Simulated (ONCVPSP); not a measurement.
**Pseudopotential generation for aluminium: ONCV, LDA (Perdew-Wang 92), scalar-relativistic.**

The input file (ONCVPSP 4.0.1):

```
# ATOM AND REFERENCE CONFIGURATION
# atsym  z   nc   nv     iexc    psfile
  Al 13.00    3    2  -001012      upf
#
#   n    l    f
    1    0    2.00
    2    0    2.00
    2    1    6.00
    3    0    2.00
    3    1    0.50
#
# PSEUDOPOTENTIAL AND OPTIMIZATION
# lmax
    1
#
#   l,   rc,      ep,       ncon, nbas, qcut
    0    2.20    0.00    4    9    3.30
    1    1.70    0.00    4    8    4.40
#
# LOCAL POTENTIAL
# lloc, lpopt,  rc(5),   dvloc0
    4    5    1.20    0.00
#
# VANDERBILT-KLEINMAN-BYLANDER PROJECTORs
# l, nproj, debl
    0    3    3.90
    1    2    2.10
#
# MODEL CORE CHARGE
# icmod, fcfact, rcfact
    2    0.65    0.70
#
# LOG DERIVATIVE ANALYSIS
# epsh1, epsh2, depsh
   -2.00    5.00    0.02
#
# OUTPUT GRID
# rlmax, drl
    6.00    0.01
#
# TEST CONFIGURATIONS
# ncnf
    4
# nvcnf
#   n    l    f
    2
    3    0    2.00
    3    1    1.00
#
    2
    3    0    2.00
    3    1    0.00
#
    2
    3    0    1.00
    3    1    0.00
#
    2
    3    0    1.00
    3    1    1.00
#
```

Command:

```bash
oncvpsp.x < Al.dat > Al.out
```

Resulting log (shortened: citation, most of the input echo, consistency checks and plot data are left out):

```
ONCVPSP  (Optimized Norm-Conservinng Vanderbilt PSeudopotential)
scalar-relativistic version 4.0.1

#   n    l    f        energy (Ha)
    1    0    2.00    -5.5425290E+01
    2    0    2.00    -4.0922280E+00
    2    1    6.00    -2.7038169E+00
    3    0    2.00    -4.1075087E-01
    3    1    0.50    -2.1235058E-01

Reference configufation results
  iterations    26
  all-electron total energy (Ha)   -2.41688028D+02

Begin loop to  construct optimized pseudo wave functions
and semi-local pseudopoentials for all angular momenta

   Wellstate for l =  0  n =  6
     eigenvalue =   3.4892
     asymptotic potential =   3.9892
     half-point radius =  3.9977

   Wellstate for l =  0  n =  7
     eigenvalue =   7.3892
     asymptotic potential =   7.8892
     half-point radius =  3.5177

Calculating optimized projector #   1

 for l=   0

    Fraction of norm inside rc  0.448334
    Optimizing pswf for qcut=   3.30 a_B^-1,  ecut=   5.43 Ha
    Residual kinetic energy error=  4.76D-04 Ha

    Energy error per electron        Cutoff
         Ha          eV             Ha
         0.01000     0.27211        2.92
         0.00100     0.02721        4.94
         0.00010     0.00272       17.93
         0.00001     0.00027       46.82

Calculating optimized projector #   2

 for l=   0

    Fraction of norm inside rc  0.137583
    Optimizing pswf for qcut=   3.30 a_B^-1,  ecut=   5.43 Ha
    Residual kinetic energy error=  1.24D-01 Ha

    Energy error per electron        Cutoff
         Ha          eV             Ha
         0.01000     0.27211       14.00
         0.00100     0.02721       57.37
         0.00010     0.00272       65.90
         0.00001     0.00027       83.97

Calculating optimized projector #   3

 for l=   0

    Fraction of norm inside rc  0.109284
    Optimizing pswf for qcut=   3.30 a_B^-1,  ecut=   5.43 Ha
    Residual kinetic energy error=  5.59D-01 Ha

    Energy error per electron        Cutoff
         Ha          eV             Ha
         0.01000     0.27211       17.68
         0.00100     0.02721       39.82
         0.00010     0.00272       72.53
         0.00001     0.00027       92.56

   Wellstate for l =  1  n =  5
     eigenvalue =   1.8876
     asymptotic potential =   2.3876
     half-point radius =  4.0878

Calculating optimized projector #   1

 for l=   1

    Fraction of norm inside rc  0.108236
    Optimizing pswf for qcut=   4.41 a_B^-1,  ecut=   9.73 Ha
    Residual kinetic energy error=  4.00D-04 Ha

    Energy error per electron        Cutoff
         Ha          eV             Ha
         0.01000     0.27211        1.44
         0.00100     0.02721        2.61
         0.00010     0.00272       52.79
         0.00001     0.00027       70.98

Calculating optimized projector #   2

 for l=   1

    Fraction of norm inside rc  0.126056
    Optimizing pswf for qcut=   4.41 a_B^-1,  ecut=   9.73 Ha
    Residual kinetic energy error=  3.34D-02 Ha

    Energy error per electron        Cutoff
         Ha          eV             Ha
         0.01000     0.27211       30.61
         0.00100     0.02721       87.30
         0.00010     0.00272      100.83
         0.00001     0.00027      146.77

Construct Vanderbilt / Kleinmman-Bylander projectors

B matrix Hermiticity error, ll=   0
   1   2    8.5121E-05
   1   3   -5.8252E-05
   2   3    1.7217E-04

  Orthonormal projector coefficients  9.4917E+00  6.5799E+00  1.3351E+00

B matrix Hermiticity error, ll=   1
   1   2   -5.3195E-05

  Orthonormal projector coefficients  2.2886E+01  1.5115E+00

Model core correction analysis
  based on d2Exc/dn_idn_j

d2excae - all-electron derivatives

   -3.920275D-02   -3.265834D-02
   -3.265337D-02   -3.433088D-02

d2excps - pseudofunction derivatives with no core correction

   -4.563924D-02   -3.606515D-02
   -3.606414D-02   -3.615825D-02

rms 2nd derivative error    4.123328E-03

amplitude prefactor, scale prefactor
   22.0745    1.0630

d2excps - pseudofunction derivatives with core correction

   -3.971921D-02   -3.320722D-02
   -3.320255D-02   -3.475186D-02

rms 2nd derivative error    5.115692E-04

Pseudoatom total energy   -1.892903

Diagnostic tests using Vanderbilt-Kleinman-Bylander pseudopotentials
  1 or more projectors used as specified by nproj input data

   l    rcore       rmatch      e in        delta e   norm test  slope test

   0   2.2106874   2.2778086  -0.4107509  -0.0000010   1.0000140   1.0000255
   0   2.2106874   2.2778086   3.4892491   0.0000571   1.0001427   1.0001427
   0   2.2106874   2.2778086   7.3892491   0.0000982   1.0003435   1.0003435

   1   1.7092837   1.7611813  -0.2123506   0.0000019   1.0000176   1.0000143
   1   1.7092837   1.7611813   1.8876494   0.0000065   1.0001498   1.0001498

 Testing for bound ghosts
   n   l    E NL Schr. Eq   E Basis Diag.   E Cutoff

   1   0       -0.410752       -0.409034     91.26

   2   1       -0.212349       -0.165886    102.56

 Testing for highly-localized positive-energy ghosts
       l    <radius>/rc     E Basis Diag.   E Cutoff

       0        0.356417        9.135739     91.26  WARNING - GHOST(+)

       1        0.960016       96.014424    102.56  WARNING - GHOST(+)

Test configuration 0

   n   l     f        eae           eps        diff
   1   0  2.0000  -55.42529014
   2   0  2.0000   -4.09222798
   2   1  6.0000   -2.70381688
   3   0  2.0000   -0.41075087   -0.41075192   -1.05D-06
   3   1  0.5000   -0.21235058   -0.21234871    1.87D-06

    Total energies and differences
      AE_ref= -2.41688028D+02  AE_tst= -2.41688028D+02  dif=  0.00D+00
      PS_ref= -1.89290275D+00  PS_tst= -1.89290275D+00  dif=  0.00D+00
      PSP excitation error=  0.00D+00

Test configuration 1

   n   l     f        eae           eps        diff
   1   0  2.0000  -55.28193956
   2   0  2.0000   -3.95085762
   2   1  6.0000   -2.56228932
   3   0  2.0000   -0.28775247   -0.28781587   -6.34D-05
   3   1  1.0000   -0.10230788   -0.10233588   -2.80D-05

    Total energies and differences
      AE_ref= -2.41688028D+02  AE_tst= -2.41766020D+02  dif= -7.80D-02
      PS_ref= -1.89290275D+00  PS_tst= -1.97090823D+00  dif= -7.80D-02
      PSP excitation error=  1.33D-05

Test configuration 2

   n   l     f        eae           eps        diff
   1   0  2.0000  -55.59509056
   2   0  2.0000   -4.25826699
   2   1  6.0000   -2.87010140
   3   0  2.0000   -0.54817653   -0.54800604    1.70D-04

    Total energies and differences
      AE_ref= -2.41688028D+02  AE_tst= -2.41551372D+02  dif=  1.37D-01
      PS_ref= -1.89290275D+00  PS_tst= -1.75627404D+00  dif=  1.37D-01
      PSP excitation error=  2.70D-05

Test configuration 3

   n   l     f        eae           eps        diff
   1   0  2.0000  -56.06049498
   2   0  2.0000   -4.70961759
   2   1  6.0000   -3.32137754
   3   0  1.0000   -0.87938017   -0.87930612    7.40D-05

    Total energies and differences
      AE_ref= -2.41688028D+02  AE_tst= -2.40839522D+02  dif=  8.49D-01
      PS_ref= -1.89290275D+00  PS_tst= -1.04456259D+00  dif=  8.48D-01
      PSP excitation error=  1.66D-04

Test configuration 4

   n   l     f        eae           eps        diff
   1   0  2.0000  -55.65859937
   2   0  2.0000   -4.32070844
   2   1  6.0000   -2.93188012
   3   0  1.0000   -0.57758396   -0.57793774   -3.54D-04
   3   1  1.0000   -0.36170559   -0.36161691    8.87D-05

    Total energies and differences
      AE_ref= -2.41688028D+02  AE_tst= -2.41337530D+02  dif=  3.50D-01
      PS_ref= -1.89290275D+00  PS_tst= -1.54222182D+00  dif=  3.51D-01
      PSP excitation error= -1.83D-04
```

The run took about 2.2 s on one core of a shared server CPU.
